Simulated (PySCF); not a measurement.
# Correlation energy of Md⁶¹⁺ (mendelevium, charge +61)

[Kr] 4d4, high-spin 5D determinant. All numbers are calculated (PySCF 2.14, the spin-free X2C one-electron Hamiltonian (Gaussian nucleus), in an even-tempered Gaussian basis (18 s from 9.8 bohr⁻², ratio 2.5; 14 p from 13 bohr⁻², ratio 2.5; 8 d from 13 bohr⁻², ratio 2.5; 4 f from 54 bohr⁻², ratio 2.7; 3 g from 81 bohr⁻², ratio 2.7)). Frozen: [Ar] 3d10; 12 electrons correlated; the 36 highest virtual orbitals of each spin left out.

```tsv
level	correlation energy (mhartree)
CCSD	-289.33
(T)	-0.49
CCSD(T)	-289.82
```

Diagnostics: T1 = 0.00021, D1 = 0.0005, largest double amplitude 0.016.

Task: Is a single reference adequate?

Result: Yes, within this model without spin-orbit coupling: T1 lies below 0.03 and no double amplitude reaches 0.07.

At this charge the one-electron X2C treatment keeps the bare 1/r₁₂, with no two-electron picture change or Breit term. The effect here is smaller than on the frozen 1s shell; and a scalar Hamiltonian misses the large spin-orbit splitting of the p shells, which matters for ns² → np² pairs.

Spin-orbit coupling is strong in this species, so the high-spin LS determinant is a model state.

Time and hardware: the PySCF run behind this needed 2.2 min on one thread of Arm Neoverse V1. The host was shared with other jobs, which can slow a run. Work shared with other runs, such as the integrals, isn't counted.
